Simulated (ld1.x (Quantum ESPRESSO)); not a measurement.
Values are calculated unless marked as measured or tabulated.
**Hardness and transferability of assorted potentials**

Generated with ld1.x 7.5 (TM, RRKJ, ultrasoft, PAW), atompaw 4.2 or ONCVPSP 4.0.1. The cutoff is in Ry: for ld1.x and atompaw files where the sum of valence levels is converged to 10 mRy in a Bessel basis, for ONCV files where the hardest occupied wave has 1 mHa per electron of residual kinetic energy. The error is the largest all-electron minus pseudo excitation energy over each file’s own test configurations (ionisations up to +4, promotions, holes and added fractions of an electron), all of which were solved. The labels leave out finer settings (local radius, basis sizes, second energies), which also bear on the numbers. Spin-polarised tests are not counted. The rows are a selection from randomly drawn settings: files with unsolved tests, undetermined cutoffs or missed reference levels are left out.

A true bound ghost makes a file unfit for plane-wave use even where its test errors are small: the radial tests pick states by their node count and pass the ghost by.

| element | potential | cutoff (Ry) | largest error (meV) | bound ghosts |
| --- | --- | --- | --- | --- |
| Ne | TM, PBE, non-relativistic, rc 0.70/0.75 (sp), local s, core correction no, reference 2s2 2p6 | 230 | +258 | none |
| Co | ultrasoft, PBEsol, scalar-relativistic, rc 2.05/2.55/1.35/2.60 (spdf), local smoothed, core correction no, reference 3d7 4s0.5 4p0 | 60 | +92 | none |
| Zr | ultrasoft, BP86, scalar-relativistic, rc 2.15/2.05/2.95 (spd), local smoothed, core correction yes, reference 4s2 4p6 4d2 5s2 5p0 | 21 | -50 | none |
| In | TM, Wu–Cohen, scalar-relativistic, rc 2.00/2.15 (sp), local s, core correction no, reference 5s2 5p1 | 18 | +76 | none |
| Bi | ultrasoft, PBE, non-relativistic, rc 2.25/2.20/1.60 (spd), local smoothed, core correction yes, reference 5d10 6s2 6p3 | 55 | -160 | s |
| Pu | TM, PBE, scalar-relativistic, rc 2.90/1.70/3.75/1.26 (spdf), local smoothed, core correction no, reference 5f6 6p6 6d0 7s0 7p0 | 140 | -143 | s |

(1) Fill in the row for I: TM, PBE, scalar-relativistic, rc 1.50/2.05/1.10 (spd), local d, core correction yes, reference 4d10 5s2 5p5.

## Answers

(1) cutoff 120 Ry, largest error -362 meV, bound ghosts: s, p.

Cost: 7 timed runs behind this needed 0.5 to 2.5 s of wall time each (median 1.7 s), on one thread (processor not recorded).
